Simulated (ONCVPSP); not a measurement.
## Transferability test, ONCV potential for aluminium

* Element: aluminium (Al)
* Generator: ONCVPSP 4.0.1
* Type: optimised norm-conserving Vanderbilt (ONCV)
* Functional: revPBE
* Relativity: non-relativistic
* Frozen core: [He]
* Valence charge: 11
* Reference configuration: 2s2 2p6 3s2 3p1
* Partial waves: 2s+3s: rc 1.30 bohr, ncon 5, nbas 10, qcut 10.7 1/bohr, 2 projectors; 2p+3p: rc 1.05 bohr, ncon 5, nbas 8, qcut 14.6 1/bohr, 2 projectors
* Local potential: polynomial inside 0.95 bohr (lpopt 5, dvloc0 0 Ha)
* Core correction: none

Energies are relative to the spin-unpolarised reference configuration 2s2 2p6 3s2 3p1; without spin polarisation the order of configurations can differ from experiment. Not all tests gave a result: 1 of 4 tests not solved or not reliable.

```
valence configuration  charge  ΔE all-electron (eV)  error AE − PS (meV)
      2s2 2p6 3s2 3p0      +1                 5.758                 +0.3
      2s2 2p6 3s1 3p0      +2                24.876                 -0.2
    2s2 2p6 3s2 3p0.5    +0.5                 2.084                  0.0
```

Levels in the configuration 2s2 2p6 3s2 3p0.5:

```tsv
level	all-electron (eV)	pseudo (eV)
2s	-111.671	-111.671
2p	-73.503	-73.496
3s	-11.040	-11.040
3p	-5.698	-5.698
```

The ONCVPSP run behind this took 4.3 s of wall time on one thread (processor not recorded).
